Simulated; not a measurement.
# Telling isomers of CH2BeBrF apart by their spectra

These gas-phase data were calculated for one isomer of CH2BeBrF at B3LYP-D3(BJ)/def2-SVP (harmonic, unscaled wavenumbers; equilibrium rotational constants with average atomic masses):

```
rotational constants            : 29.66, 1.311, 1.266 GHz
all wavenumbers above 1500 cm⁻¹ : 3032, 2991
dipole moment                   : 1.64 D (PBE0/def2-TZVPD)
```

Candidates:

(1) `[F][Be][CH2]Br`, a singlet
(2) `F[CH2][Be][Br]`, a singlet

Question: Which structure fits? Where the bands don't settle it, estimate the moments of inertia from typical bond lengths.

Answer: Candidate (2). The rotational constants decide: (1) would give 14.39, 1.848, 1.655 GHz.

The same quantities for all candidates:

|  | rotational constants (GHz) | wavenumbers above 1500 cm⁻¹ | dipole (D) | E above the lowest, B3LYP-D3(BJ)/def2-SVP (kcal/mol) |
| --- | --- | --- | --- | --- |
| (1) | 14.39, 1.848, 1.655 | 3162, 3090 | 2.06 | 0.0 |
| (2) | 29.66, 1.311, 1.266 | 3032, 2991 | 1.64 | 23.5 |

Programs: an electronic-structure code.

Cost: 6 timed runs behind this (inputs of 6 atoms) needed 17 s to 3 min of wall time each (median 69 s), on one thread of AMD EPYC (Zen 3). Launch command: `dft run input.yaml --threads 1 --pin off --max-ram 2610MiB --events-out events.jsonl --progress --plain --runs-dir runs`. The hosts were shared, and the program was a development build.
